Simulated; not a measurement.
Reaction (redistribution): `C[Se]B(C)F` + `F[B-]1(Cl)OC(C(F)(F)F)=CC(C(F)(F)F)=[O+]1` → `C[B-]1(F)OC(C(F)(F)F)=CC(C(F)(F)F)=[O+]1` + `C[Se]B(F)Cl`

Gas-phase electronic energies from the program, PBE0-D4/def2-TZVP geometries. CBS: MP2 limit from def2 TZ/QZ plus the TZ coupled-cluster correction, frozen cores. Functionals use def2-TZVPP. For Se outer-core shells are correlated without core-valence functions, which leaves a few kJ/mol of doubt a bond. Scalar relativity is left out up to krypton. One conformer a species, not always the lowest.

`C[Se]B(C)F`:

Z-matrix (Å, degrees):
```
C
Se 1 1.950
H 1 1.087 2 110.4
H 1 1.088 2 106.4 3 -118.6
H 1 1.087 2 110.4 3 122.7
B 2 1.940 1 101.0 3 -60.3
F 6 1.334 2 114.2 1 179.7
C 6 1.559 2 127.0 1 0.3
H 8 1.096 6 108.9 2 113.7
H 8 1.089 6 115.0 2 -7.7
H 8 1.095 6 109.6 2 -130.5
```

`F[B-]1(Cl)OC(C(F)(F)F)=CC(C(F)(F)F)=[O+]1`:

Cartesian coordinates in Å:
```
F -2.909 -1.135 -0.530
B -2.048 -0.259 0.001
Cl -2.774 1.079 0.990
O -1.240 0.373 -1.122
C -0.013 0.649 -0.975
C 0.579 1.463 -2.126
F 1.867 1.720 -1.912
F 0.466 0.787 -3.262
F -0.067 2.614 -2.243
C 0.761 0.226 0.090
C 0.155 -0.678 0.943
C 0.945 -1.411 2.028
F 0.919 -2.718 1.799
F 2.212 -1.008 2.047
F 0.408 -1.172 3.216
O -1.064 -1.013 0.882
H 1.803 0.483 0.175
```

`C[B-]1(F)OC(C(F)(F)F)=CC(C(F)(F)F)=[O+]1`:

Z-matrix (Å, degrees):
```
C
B 1 1.572
H 1 1.093 2 112.6
H 1 1.093 2 110.4 3 120.6
H 1 1.093 2 110.4 3 -120.6
O 2 1.553 1 110.8 3 57.9
F 2 1.366 1 118.5 3 -180.0
O 2 1.553 1 110.8 3 -57.9
C 6 1.262 2 121.2 1 -148.2
C 8 1.262 2 121.2 1 148.2
C 9 1.530 6 114.0 2 -169.3
C 9 1.384 6 124.8 2 13.6
C 10 1.530 8 114.0 2 169.3
F 11 1.326 9 110.1 6 58.4
F 11 1.329 9 109.8 6 -61.3
F 11 1.331 9 111.2 6 178.7
H 12 1.076 9 122.0 6 179.5
F 13 1.326 10 110.1 8 -58.4
F 13 1.329 10 109.8 8 61.3
F 13 1.331 10 111.2 8 -178.7
```

`C[Se]B(F)Cl`:

```xyz
8

C     1.326    0.052   -0.091
Se   -0.001   -0.073    1.329
B    -1.623   -0.073    0.289
F    -2.772   -0.149    0.933
Cl   -1.658    0.022   -1.461
H     2.297    0.061    0.400
H     1.248   -0.811   -0.748
H     1.183    0.972   -0.651
```

```json
{"level": "revPBE-D4", "ΔE (kJ/mol)": "-4.0", "difference from CCSD(T)/CBS": "0.7"}
{"level": "B97M-V", "ΔE (kJ/mol)": "-3.7", "difference from CCSD(T)/CBS": "1.0"}
{"level": "PBE-QIDH", "ΔE (kJ/mol)": "-4.0", "difference from CCSD(T)/CBS": "0.7"}
{"level": "PBE0", "ΔE (kJ/mol)": "-4.2", "difference from CCSD(T)/CBS": "0.5"}
{"level": "BHLYP", "ΔE (kJ/mol)": "-3.6", "difference from CCSD(T)/CBS": "1.1"}
{"level": "HF/def2-SVP", "ΔE (kJ/mol)": "-3.7", "difference from CCSD(T)/CBS": "1.0"}
{"level": "CCSD(T)/def2-SVP", "ΔE (kJ/mol)": "-10.8", "difference from CCSD(T)/CBS": "-6.1"}
{"level": "HF/def2-TZVPP", "ΔE (kJ/mol)": "-0.1", "difference from CCSD(T)/CBS": "4.6"}
{"level": "CCSD/def2-TZVPP", "ΔE (kJ/mol)": "-4.8", "difference from CCSD(T)/CBS": "-0.1"}
{"level": "MP2/def2-QZVPP", "ΔE (kJ/mol)": "-5.7", "difference from CCSD(T)/CBS": "-1.0"}
{"level": "CCSD(T)/CBS", "ΔE (kJ/mol)": "-4.7", "difference from CCSD(T)/CBS": "0"}
```

Largest T1 diagnostic among the species: 0.015.

From BLYP to BHLYP (50 % exact exchange), in def2-TZVPP and without D4, ΔE moves by +3.8 kJ/mol. Leaving LDA and LC-ωPBE aside and taking each functional with its dispersion term where it has one, the values, not all of them listed here, spread over 3.9 kJ/mol, from B2PLYP to BHLYP-D4.

CCSD(T)/CBS has its own doubt, a few kJ/mol and more with outer-core shells, so smaller differences from it don't rank the levels.

Wall times of runs on species here (8 to 20 atoms): revPBE-D4/def2-TZVPP single point (4 runs), 1.1 to 4.1 s each on 4 to 11 threads, plus one NVIDIA H100 GPU for 2 of the runs; PBE-D4/def2-TZVPP single point (4 runs), 1.4 to 5 s each on 4 to 11 threads, plus one NVIDIA H100 GPU for 2 of the runs; LC-wPBE/def2-TZVPP single point (2 runs), 3.3 to 5.5 s each on one NVIDIA H100 GPU, with 11 threads; CCSD(T)/def2-SVP single point (4 runs), 3.4 to 19 s each on 4 to 11 threads, plus one NVIDIA H100 GPU for 2 of the runs; PBE0-D4/def2-TZVP relaxation (4 runs), 18 to 46 s each on 4 to 11 threads, plus one NVIDIA H100 GPU for 2 of the runs; PBE0-D4/def2-TZVP vibrational analysis (2 runs), 79 s to 5.4 min each on 4 threads. They ran on AMD EPYC 7R13 or Intel Xeon Platinum 8581C (where recorded). Some hosts were shared with other jobs. The program was a development build.
